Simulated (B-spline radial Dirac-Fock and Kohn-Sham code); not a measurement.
**Atomic radon: differential elastic cross section for electrons at 96.7 keV**

Model: relativistic (Dirac) partial waves in the static field of the Dirac-Fock atom with Furness-McCarthy exchange, without polarisation or absorption potentials. Program: a B-spline atomic structure program.

Input of the calculation (task.json; shells as n, l, electrons):

```json
{"items": [{
  "Z": 86,
  "q": 0,
  "cfg": [[1, 0, 2], [2, 0, 2], [2, 1, 6], [3, 0, 2], [3, 1, 6], [3, 2, 10], [4, 0, 2], [4, 1, 6], [4, 2, 10], [4, 3, 14], [5, 0, 2], [5, 1, 6], [5, 2, 10], [6, 0, 2], [6, 1, 6]],
  "A": 222,
  "rrms": 5.6915,
  "do": "elastic",
  "energies": [[96700.0, 0]],
  "theta": [0, 0.5, 1, 2, 4, 8, 12, 16, 24, 32, 45, 60, 75, 90, 105, 120, 135, 150, 165, 180]
}]}
```

Run with: `python xray2_run.py task.json out`

| θ (°) | dσ/dΩ (a₀²/sr) | Sherman function |
| --- | --- | --- |
| 0 | 752 | 0.000 |
| 0.5 | 487 | 0.000 |
| 1 | 199 | 0.000 |
| 2 | 42.1 | 0.000 |
| 4 | 6.07 | 0.000 |
| 8 | 0.683 | 0.000 |
| 12 | 0.180 | 0.001 |
| 16 | 0.0665 | 0.004 |
| 24 | 0.0160 | 0.016 |
| 32 | 0.00594 | 0.031 |
| 45 | 0.00192 | 0.035 |
| 60 | 0.000822 | -0.029 |
| 75 | 0.000455 | -0.151 |
| 90 | 0.000292 | -0.289 |
| 105 | 0.000208 | -0.400 |
| 120 | 0.000161 | -0.452 |
| 135 | 0.000133 | -0.428 |
| 150 | 0.000117 | -0.331 |
| 165 | 0.000109 | -0.180 |
| 180 | 0.000107 | 0.000 |

The total elastic cross section is 0.946 a₀², the first transport cross section 0.00632 a₀² and the second, weighted with (3/2) sin²θ, 0.0137 a₀². The mean deflection is ⟨1 − cos θ⟩ = 0.00668, and 0.11 % of the collisions scatter beyond 90°.
